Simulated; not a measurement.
Reactions of `C/C=C(\C)CC`.

Gas-phase electronic energies from the program, PBE0-D4/def2-TZVP geometries. CCSD(T)/CBS adds triple-zeta CCSD(T) − MP2 to the extrapolated MP2 energy (def2 sets, frozen cores). This one scheme is used for every species. Double bonds are as drawn, so ΔE can hold a change between cis and trans. DFT in def2-TZVPP. For Ga outer-core shells are correlated without core-valence functions, which leaves a few kJ/mol of doubt a bond. Scalar relativity is left out up to krypton. One conformer a species, not always the lowest.

```
                                                  reaction  B2PLYP (kcal/mol)  HF/CBS(def2) (kcal/mol)  r2SCAN-D4 (kcal/mol)
                               `C/C=C(\C)CC` → `C=CCC(C)C`                3.7                      2.7                   4.0
`C/C=C(\C)CC` + `[NH2][AlH2]` → `CC[NH][AlH2]` + `C/C=C\C`                9.4                      7.9                  10.2
             `C/C=C(\C)CC` + `OBCl` → `CCOBCl` + `C/C=C\C`               10.4                      7.4                  11.5
  `C/C=C(\C)CC` + `[OH][GaH2]` → `C[O][GaH2]` + `C/C=C/CC`               13.9                     10.7                  14.9
                               `C/C=C(\C)CC` → `CC/C=C/CC`                1.1                     -1.0                   2.0
       `C/C=C(\C)CC` + `NC(N)=S` → `CNC(N)=S` + `C/C=C/CC`                6.1                      4.2                   6.9
```

(1) Give the CCSD(T)/CBS values in the same order. (Best estimate.)

Largest T1 diagnostic: 0.016, for `NC(N)=S`.

## Answers

(1) The calculation gave: 2.6, 10.8, 12.4, 15.9, 1.5, 7.1 kcal/mol.

Wall times of runs on species here (5 to 18 atoms): PBE0-D4/def2-TZVPP single point (13 runs), 0.95 to 6 s each on 2 to 4 threads, plus one NVIDIA H100 GPU for 3 of the runs; PBE0-D4/def2-TZVP vibrational analysis (9 runs), 42 s to 3.7 min each on 2 to 4 threads. They ran on various AMD EPYC, Arm Neoverse and Intel Xeon processors (where recorded). Some hosts and some GPUs were shared, and the program was a development build.
